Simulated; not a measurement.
Problem. Md IV, configuration [Rn] 5f12 (the NIST ground configuration). Method: Dirac Kohn-Sham, PBE, spin-unpolarised, spherical densities, finite nucleus; open shells are shared between the two j in proportion to 2j + 1; Fermi nuclear charge, rms radius 5.89 fm (estimated from 0.836 A^(1/3) + 0.57 fm); computed with a radial shooting solver on a logarithmic mesh with Libxc functionals.

Spin-orbit splittings of the eigenvalues, e(l+1/2) - e(l-1/2), with zeta = 2 splitting/(2l+1) and mean radii in bohr:

| shell | occ. | splitting (eV) | zeta (eV) | <r> j=l-1/2 | <r> j=l+1/2 |
|---|---|---|---|---|---|
| 2p | 6 | 6158 | 4105 | 0.03877 | 0.05031 |
| 3p | 6 | 1453 | 968.8 | 0.1188 | 0.1394 |
| 3d | 10 | 277.0 | 110.8 | 0.1196 | 0.1255 |
| 4p | 6 | 396.3 | 264.2 | 0.2712 | 0.3103 |
| 4d | 10 | 69.94 | 27.98 | 0.3037 | 0.3148 |
| 4f | 14 | ? | ? | 0.2970 | 0.3023 |
| 5p | 6 | 103.5 | 69.02 | 0.5724 | 0.6542 |
| 5d | 10 | 15.29 | 6.117 | 0.7130 | 0.7407 |
| 5f | 12 | 2.272 | 0.6490 | 1.020 | 1.051 |
| 6p | 6 | 16.65 | 11.10 | 1.346 | 1.599 |
| 6d | 0 | 1.171 | 0.4682 | 2.235 | 2.340 |

Estimate the 4f splitting.

Solution. 19.55 eV (zeta = 5.585 eV).

Run time: the run behind this took 0.24 s (wall time) on one thread (processor not recorded).
